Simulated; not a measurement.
Am+, configuration [Rn] 5f7 6d0.5 7s0.5 (fractional occupations, a model configuration). Method: scalar-relativistic Kohn-Sham, PBEsol, spin-polarised, spherical densities, point nucleus; open shells are filled with parallel spins first (spin-orbit coupling, left out, can overturn this in heavy ions); computed with a radial shooting solver on a logarithmic mesh with Libxc functionals.

Normalised radial functions P(r) = r R(r), r in bohr:

| r | 6p down | 6d up |
|---|---|---|
| 0.001609 | 0.0050 | 0.0000 |
| 0.002216 | 0.0083 | 0.0001 |
| 0.003027 | 0.0134 | 0.0001 |
| 0.004168 | 0.0219 | 0.0003 |
| 0.00574 | 0.0350 | 0.0007 |
| 0.007905 | 0.0545 | 0.0017 |
| 0.0108 | 0.0810 | 0.0037 |
| 0.01487 | 0.1145 | 0.0080 |
| 0.02048 | 0.1473 | 0.0168 |
| 0.02798 | 0.1620 | 0.0324 |
| 0.03853 | 0.1318 | 0.0583 |
| 0.05306 | 0.0316 | 0.0923 |
| 0.07307 | -0.1204 | 0.1198 |
| 0.09983 | -0.2206 | 0.1094 |
| 0.1375 | -0.1312 | 0.0291 |
| 0.1893 | 0.1482 | -0.1013 |
| 0.2587 | 0.3110 | -0.1705 |
| 0.3562 | 0.0573 | -0.0662 |
| 0.4905 | -0.3826 | 0.1602 |
| 0.6755 | -0.3619 | 0.2643 |
| 0.9229 | 0.2203 | 0.0878 |
| 1.271 | 0.7856 | -0.2621 |
| 1.75 | 0.8476 | -0.5408 |
| 2.391 | 0.5418 | -0.6204 |
| 3.293 | 0.2145 | -0.5227 |
| 4.535 | 0.0498 | -0.3300 |
| 6.245 | 0.0057 | -0.1477 |
| 8.531 | 0.0003 | -0.0433 |
| 11.75 | 0.0000 | -0.0064 |

6p down: eigenvalue -26.626 eV, 4 radial nodes at r = 0.0570, 0.162, 0.371, 0.834 bohr, <r> = 1.76 bohr, 90 % of the charge inside 2.57 bohr. 6d up: eigenvalue -6.930 eV, 3 radial nodes at r = 0.148, 0.393, 1.01 bohr, <r> = 3.01 bohr, 90 % of the charge inside 4.68 bohr.

Time and hardware: the calculation behind this took 0.4 s (wall time) on one thread (processor not recorded).
